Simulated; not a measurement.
Exchange energies: the exact (Fock) value of the Kohn-Sham orbitals and density-functional approximations, in hartree. Species: P [Ne] 3s2 3p3; No+ [Rn] 5f14 7s1; Eu2+ [Xe] 4f7; Al2+ [Ne] 3s1; Ar [Ar]. Method: non-relativistic Kohn-Sham, exchange-only LDA, spin-polarised, spherical densities, point nucleus; computed with a radial shooting solver on a logarithmic mesh with Libxc functionals. Every spin shell is full or empty, so the densities are truly spherical. Functionals are evaluated on that one density, not self-consistently.

[
 {"functional": "exact", "P": "-22.5219", "No+": "-511.416", "Eu2+": "-229.934", "Al2+": "-17.5910", "Ar": "-30.0524"},
 {"functional": "LDA", "P": "-20.710", "No+": "-494.27", "Eu2+": "-220.27", "Al2+": "-16.101", "Ar": "-27.775"},
 {"functional": "B88", "P": "-22.529", "No+": "-511.92", "Eu2+": "-230.37", "Al2+": "-17.606", "Ar": "-30.054"},
 {"functional": "OPTX", "P": "-22.532", "No+": "-522.80", "Eu2+": "-233.81", "Al2+": "-17.598", "Ar": "-30.081"},
 {"functional": "EV93", "P": "-22.828", "No+": "-508.72", "Eu2+": "-229.28", "Al2+": "-17.884", "Ar": "-30.346"},
 {"functional": "TPSS", "P": "-22.583", "No+": "-509.15", "Eu2+": "-229.41", "Al2+": "-17.655", "Ar": "-30.112"},
 {"functional": "revTPSS", "P": "-22.433", "No+": "-507.11", "Eu2+": "-228.12", "Al2+": "-17.545", "Ar": "-29.903"},
 {"functional": "SCAN", "P": "-22.590", "No+": "-511.54", "Eu2+": "-230.43", "Al2+": "-17.651", "Ar": "-30.148"},
 {"functional": "r2SCAN", "P": "-22.534", "No+": "-510.37", "Eu2+": "-229.84", "Al2+": "-17.612", "Ar": "-30.066"}
]

Cost: 5 timed runs behind this took 0.12 to 0.37 s of wall time each (median 0.13 s), on one thread (processor not recorded).
